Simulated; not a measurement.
`CC(C)NB(F)Cl` + `C[SiH3]` → `FB(Cl)C[SiH3]` + `CC(C)N`  (formal exchange of groups at a B–N bond)

Calculated with an electronic-structure code (gas phase, PBE0-D4/def2-TZVP geometries, no zero-point term in ΔE). CCSD(T)/CBS adds triple-zeta CCSD(T) − MP2 to the extrapolated MP2 energy (def2 sets, frozen cores). This one scheme is used for every species. DFT in def2-TZVPP. One conformer a species, not always the lowest.

```tsv
species	PBE0 energy (Eh)
`CC(C)NB(F)Cl`	-758.58353
`C[SiH3]`	-331.05158
`FB(Cl)C[SiH3]`	-915.25027
`CC(C)N`	-174.34469
```

(1) Work out ΔE.

Largest T1 diagnostic among the species: 0.012.

## Answers

(1) ΔE = (-915.25027) + (-174.34469) − (-758.58353) − (-331.05158) = 0.04015 Eh = +105.4 kJ/mol. CCSD(T)/CBS gives +105.4 kJ/mol.

In def2-TZVPP, CCSD(T) changes the Hartree–Fock value by −5.3 kJ/mol (the triples alone add −0.6 kJ/mol) and MP2 changes it by −4.6 kJ/mol.

Wall-clock times of runs on species here: PBE0-D4/def2-TZVP vibrational analysis (2 runs), 18 s to 1.7 min each. They ran on 4 threads of Arm Neoverse V2. Shared hosts; development build.
